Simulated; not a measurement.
All-electron atom: the thallium ion Tl+ in [Hg].

Calculated with a radial shooting solver on a logarithmic mesh with Libxc functionals: scalar-relativistic Kohn-Sham, PW91, spin-unpolarised, spherical densities, point nucleus.

Energy parts (eV):
| part | energy |
|---|---|
| total | -550965.79 |
| kinetic | 620798.74 |
| electron-nucleus | -1373663.55 |
| Hartree | 212239.49 |
| exchange-correlation | -10340.47 |

Orbitals (lengths in bohr, moments of r in powers of bohr):
orbital  occ.  eigenvalue (eV)      <r>
1s          2        -85652.86  0.01631
2s          2        -15256.27  0.06873
2p          6        -13120.55  0.06234
3s          2        -3647.097   0.1775
3p          6        -3032.577   0.1793
3d         10        -2396.541   0.1624
4s          2        -819.6467   0.3916
4p          6        -618.2579   0.4176
4d         10        -382.4080   0.4398
4f         14        -121.4288   0.4676
5s          2        -138.4043   0.8768
5p          6         -83.4732    1.007
5d         10         -22.8199    1.383
6s          2         -16.4005    2.386
6p          0          -8.2767    3.275

The highest occupied level is 6s at -16.401 eV. For comparison, the ionisation energy in NIST's Atomic Spectra Database is 20.428 eV (measured). In exact Kohn-Sham theory the highest level is minus the ionisation energy, but local and semilocal functionals leave it too shallow, through self-interaction and a potential that decays too fast; potentials with the right tail come closer. The density falls to 0.001 e/bohr^3 at r = 3.95 bohr. Summed over all electrons, <r^2> = 52.02 bohr^2, which gives a Langevin (diamagnetic) susceptibility term of -41.2 x 10^-6 cm^3/mol.

Beside tabulated values, note that scalar-relativistic runs lack spin-orbit coupling.

Cost: the run behind this took 0.24 s of wall time on one thread (processor not recorded).
